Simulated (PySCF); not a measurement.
These 2 structures share the formula C4H11GaO. Computed with PySCF, PBE0-D3(BJ)/def2-SVP geometry optimisation, gas phase. Energies are electronic, without zero-point or thermal terms, for one conformer each. No frequencies were run at this level. Point groups hold within 0.08 Å.

**Question.** Order them by energy at this level, lowest first, and give relative energies in kcal/mol.
A. `[CH3:1][C:2]([CH3:3])([CH3:4])[O:5][GaH2:6]` with C2–O5–Ga6–H 180° and 0°
B. `[GaH3-:1][O+:2]1[CH2:3][CH2:4][CH2:5][CH2:6]1` with Ga1–O2–C3–C4 -159°, O2–C3–C4–C5 33°, C3–C4–C5–C6 -39°, C4–C5–C6–O2 30°

**Answer.** A (0.0), B (22.4).

```csv
SMILES,E (Eh),E rel (kcal/mol),dipole (D),point group,"A, B, C (MHz)"
CC(C)(C)[O][GaH2],-2158.20145,0.0,1.08,near Cs,"4408, 1192, 1181"
[GaH3-][O+]1CCCC1,-2158.16573,22.4,5.24,C1,"6022, 1137, 1022"
```

**Question.** How do the relative energies change in single points at PBE0/pcSseg-1 (no added dispersion term) on the same geometries?

**Answer.** 
```csv
SMILES,PBE0-D3(BJ)/def2-SVP (kcal/mol),PBE0/pcSseg-1 (kcal/mol),shift
CC(C)(C)[O][GaH2],0.0,0.0,0.0
[GaH3-][O+]1CCCC1,22.4,24.6,+2.2
```

Each column counts from its own lowest isomer. The order is unchanged; the largest shift is 2.2 kcal/mol.

Wall-clock times with 17 atoms in the input: PBE0/pcSseg-1 NMR shielding (2 runs), 26 to 42 s each; PBE0-D3(BJ)/def2-SVP geometry optimisation (2 runs), 82 s to 6.2 min each. They ran on one thread of Intel Xeon 6975P-C (where recorded). The times give a sense of scale, and aren't a controlled comparison. Some hosts were shared with other jobs, which can slow a run.
